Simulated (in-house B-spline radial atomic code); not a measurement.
Whole-atom quantities along the 11-electron series, configuration [Ne] 3s1. Breit and QED terms are first order and not part of the total energy; the density at the nucleus is averaged over the nuclear charge. Computed with an all-electron radial atomic-structure program (B-spline basis): Dirac-Hartree-Fock, average of the configuration, finite nuclei.

| ion | Z | E/Z² (Eh) | Σ<r²> (bohr²) | n(0)/Z³ (bohr⁻³) | Lamb diamagnetic shielding (ppm) | repulsion over attraction | Breit energy (eV) | self-energy (eV) | vacuum polarisation (eV) | Dirac less non-relativistic energy (Eh) |
| --- | --- | --- | --- | --- | --- | --- | --- | --- | --- | --- |
| Bi72+ | 83 | -2.1303 | 0.064431 | 4.5764 | 7148.49 | 0.025712 | 515.4 | 579.42 | -120.7 | -1296.31 |
| Po73+ | 84 | -2.1374 | 0.062466 | 4.7681 | 7280.72 | 0.025348 | 536.55 | 607.9 | -128.55 | -1368.96 |
| At74+ | 85 | -2.1447 | 0.060574 | 4.9975 | 7415.61 | 0.024991 | 558.39 | 637.6 | -136.94 | -1445.14 |
| Rn75+ | 86 | -2.1521 | 0.058752 | 5.1624 | 7552.47 | 0.024642 | 580.87 | 668.56 | -145.7 | -1524.46 |
| Fr76+ | 87 | ? | ? | ? | ? | ? | ? | ? | ? | ? |
| Ra77+ | 88 | ? | ? | ? | ? | ? | ? | ? | ? | ? |
| Ac78+ | 89 | -2.1751 | 0.053666 | 5.9465 | 7981.38 | 0.023625 | 652.78 | 769.78 | -175.89 | -1786.29 |
| Th79+ | 90 | -2.183 | 0.052089 | 6.17 | 8129.71 | 0.023299 | 678.22 | 806.52 | -187.07 | -1881.29 |
| Pa80+ | 91 | -2.1911 | 0.050564 | 6.5271 | 8282.36 | 0.022975 | 704.54 | 844.9 | -199.29 | -1981.35 |
| U81+ | 92 | -2.1993 | 0.049094 | 6.749 | 8436.91 | 0.02266 | 731.58 | 884.99 | -211.85 | -2084.97 |
| Np82+ | 93 | -2.2078 | 0.047671 | 7.1698 | 8596.78 | 0.022345 | 759.61 | 926.93 | -225.75 | -2194.49 |
| Pu83+ | 94 | -2.2163 | 0.046297 | 7.4217 | 8758.43 | 0.022039 | 788.37 | 970.77 | -239.97 | -2307.66 |
| Am84+ | 95 | -2.225 | 0.044967 | 7.7962 | 8925.01 | 0.021736 | 818.11 | 1016.62 | -255.43 | -2426.66 |
| Cm85+ | 96 | ? | ? | ? | ? | ? | ? | ? | ? | ? |
| Bk86+ | 97 | -2.2432 | 0.042433 | 8.7221 | 9271.82 | 0.021138 | 880.55 | 1114.55 | -289.84 | -2681.74 |
| Cf87+ | 98 | -2.2525 | 0.041227 | 9.1622 | 9451.23 | 0.020846 | 913.21 | 1166.78 | -308.54 | -2817.48 |

Fill in the row of Fr76+.

E/Z² (Eh): -2.1596; Σ<r²> (bohr²): 0.056995; n(0)/Z³ (bohr⁻³): 5.403; Lamb diamagnetic shielding (ppm): 7692.52; repulsion over attraction: 0.024297; Breit energy (eV): 604.1; self-energy (eV): 700.86; vacuum polarisation (eV): -155.14; Dirac less non-relativistic energy (Eh): -1607.8.

Fill in the row of Ra77+.

E/Z² (Eh): -2.1673; Σ<r²> (bohr²): 0.055301; n(0)/Z³ (bohr⁻³): 5.6467; Lamb diamagnetic shielding (ppm): 7835.29; repulsion over attraction: 0.023959; Breit energy (eV): 628.05; self-energy (eV): 734.58; vacuum polarisation (eV): -165.14; Dirac less non-relativistic energy (Eh): -1694.92.

Fill in the row of Cm85+.

E/Z² (Eh): -2.234; Σ<r²> (bohr²): 0.043679; n(0)/Z³ (bohr⁻³): 8.2821; Lamb diamagnetic shielding (ppm): 9096.64; repulsion over attraction: 0.021434; Breit energy (eV): 848.87; self-energy (eV): 1064.52; vacuum polarisation (eV): -272.21; Dirac less non-relativistic energy (Eh): -2551.65.

With what power of Z does the column «Breit energy (eV)» change over this range?

A fit of the logarithm of its size against log Z from Z = 83 to 98 has slope 3.44.

Timing: 32 timed runs behind this took 0.03 to 0.74 s of wall time each (median 0.13 s), on one thread (processor not recorded).
